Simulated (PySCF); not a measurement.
Excitations are Tamm–Dancoff values on a coarser integration grid. The basis has no diffuse functions, so Rydberg states are missing or too high.

C2H4Si2 (charge 0, multiplicity 1)

Calculation: PBE0-D4/def2-TZVP (PySCF 2.14.0). In this run the bonds changed from the drawn structure C1=[SiH]C=[SiH]1.

The HOMO comes out as -5.04 eV and the dipole moment comes out as 0.001 e·Å. The LUMO comes out as -2.05 eV. The HOMO–LUMO gap is 3.00 eV and the S1 excitation (TDA) comes out as 1.57 eV. The S1 oscillator strength is 0.000. The T1 excitation (TDA) comes out as 1.30 eV and the S1–T1 gap (TDA) is 0.27 eV. The vertical ionisation energy (Delta-SCF) comes out as 6.93 eV. The total energy is -657.1930 Ha. The cost is around 90 core-seconds (rough).

Bonds (Å): C1–Si2 1.770, C1–Si4 1.770, C1–H5 1.074, Si2–C3 1.770, Si2–Si4 2.317, Si2–H6 1.489, C3–Si4 1.770, C3–H7 1.074, Si4–H8 1.489. Angles (°): Si2–C1–Si4 81.8, Si2–C1–H5 139.1, Si4–C1–H5 139.1, C1–Si2–C3 98.2, C1–Si2–Si4 49.1, C1–Si2–H6 130.9, C3–Si2–Si4 49.1, C3–Si2–H6 130.9, Si4–Si2–H6 179.8, Si2–C3–Si4 81.8, Si2–C3–H7 139.1, Si4–C3–H7 139.1, C1–Si4–Si2 49.1, C1–Si4–C3 98.2, C1–Si4–H8 130.9, Si2–Si4–C3 49.1, Si2–Si4–H8 180.0, C3–Si4–H8 130.9.
Charge 0, spin multiplicity 1.
